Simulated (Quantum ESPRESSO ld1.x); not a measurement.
Values are calculated unless marked as measured or tabulated.
All-electron atom: Sm+ in [Xe] 4f6 6s1. Level of theory: scalar-relativistic Kohn-Sham, LDA (Slater exchange, Perdew-Zunger correlation), spin-polarised, spherical densities, point nucleus, Perdew-Zunger self-interaction correction; open shells are filled with parallel spins first (ld1.x of Quantum ESPRESSO 7.5).

Unscreened Slater integrals over Kohn-Sham orbitals (eV). They are taken over the spin-up orbitals.

integral     value
F0(6s,6s)   6.3418
F0(6s,4f)   8.2509
G3(6s,4f)  0.33676
F0(6s,5p)   7.8726
G1(6s,5p)  0.65070
F0(6s,5s)   8.0078
G0(6s,5s)  0.34411
F0(4f,4f)   26.704
F2(4f,4f)   12.344
F4(4f,4f)   7.6769
F6(4f,4f)   5.5038
F0(4f,5p)   17.571
F2(4f,5p)   6.2763
G2(4f,5p)   3.5663
G4(4f,5p)   2.6877
F0(4f,5s)   19.845
G3(4f,5s)   4.0948
F0(5p,5p)   14.779
F2(5p,5p)   7.8925
F0(5p,5s)   15.895
G1(5p,5s)   10.541
F0(5s,5s)   17.372

Derived for the open shells (J is the average intra-shell exchange parameter used in DFT+U). 4f: F4/F2 = 0.622, F6/F2 = 0.446, J = (286 F2 + 195 F4 + 250 F6)/6435 = 0.9951 eV.

Cost: the run behind this took 4.1 s on one thread (processor not recorded).
